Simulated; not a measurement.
All-electron atom: No in [Rn] 5f14 7s1 6f1 (not the ground configuration).

Calculated with a radial shooting solver on a logarithmic mesh with Libxc functionals: Dirac Kohn-Sham, PBE, spin-unpolarised, spherical densities, point nucleus; open shells are shared between the two j in proportion to 2j + 1.

Energy parts (hartree):
| part | energy |
|---|---|
| total | -36811.8458 |
| kinetic | 48536.4354 |
| electron-nucleus | -98265.4087 |
| Hartree | 13501.2206 |
| exchange-correlation | -584.0932 |

Orbitals (lengths in bohr, moments of r in powers of bohr):
| orbital | occ. | eigenvalue (hartree) | <r^2> | <r> |
|---|---|---|---|---|
| 1s1/2 | 2 | -5512.560 | 0.0001916 | 0.01157 |
| 2s1/2 | 2 | -1072.390 | 0.002774 | 0.04770 |
| 2p1/2 | 2 | -1036.518 | 0.001864 | 0.03802 |
| 2p3/2 | 4 | -797.6519 | 0.003020 | 0.04974 |
| 3s1/2 | 2 | -279.2090 | 0.01808 | 0.1251 |
| 3p1/2 | 2 | -263.0791 | 0.01608 | 0.1168 |
| 3p3/2 | 4 | -206.5551 | 0.02210 | 0.1377 |
| 3d3/2 | 4 | -182.4479 | 0.01636 | 0.1180 |
| 3d5/2 | 6 | -171.7921 | 0.01792 | 0.1240 |
| 4s1/2 | 2 | -75.22885 | 0.08222 | 0.2695 |
| 4p1/2 | 2 | -67.78159 | 0.08105 | 0.2665 |
| 4p3/2 | 4 | -52.30062 | 0.1064 | 0.3060 |
| 4d3/2 | 4 | -40.92569 | 0.1031 | 0.2991 |
| 4d5/2 | 6 | -38.21823 | 0.1107 | 0.3103 |
| 4f5/2 | 6 | -23.22875 | 0.09902 | 0.2921 |
| 4f7/2 | 8 | -22.46780 | 0.1025 | 0.2974 |
| 5s1/2 | 2 | -17.50155 | 0.3329 | 0.5454 |
| 5p1/2 | 2 | -14.40795 | 0.3539 | 0.5611 |
| 5p3/2 | 4 | -10.33355 | 0.4657 | 0.6439 |
| 5d3/2 | 4 | -5.90507 | 0.5582 | 0.7009 |
| 5d5/2 | 6 | -5.30928 | 0.6040 | 0.7290 |
| 5f5/2 | 6 | -0.44676 | 1.330 | 1.036 |
| 5f7/2 | 8 | -0.36102 | 1.467 | 1.081 |
| 6s1/2 | 2 | -2.53085 | 1.631 | 1.207 |
| 6p1/2 | 2 | -1.61278 | 2.050 | 1.348 |
| 6p3/2 | 4 | -1.00497 | 3.075 | 1.647 |
| 6f5/2 | 0.428571 | -0.01583 | 316.9 | 17.05 |
| 6f7/2 | 0.571429 | -0.01583 | 317.1 | 17.05 |
| 7s1/2 | 1 | -0.29627 | 13.18 | 3.419 |

The highest occupied level is 6f7/2 at -0.431 eV. The density falls to 0.001 e/bohr^3 at r = 4.30 bohr.

Cost: the run behind this took 0.43 s of wall time on one thread (processor not recorded).
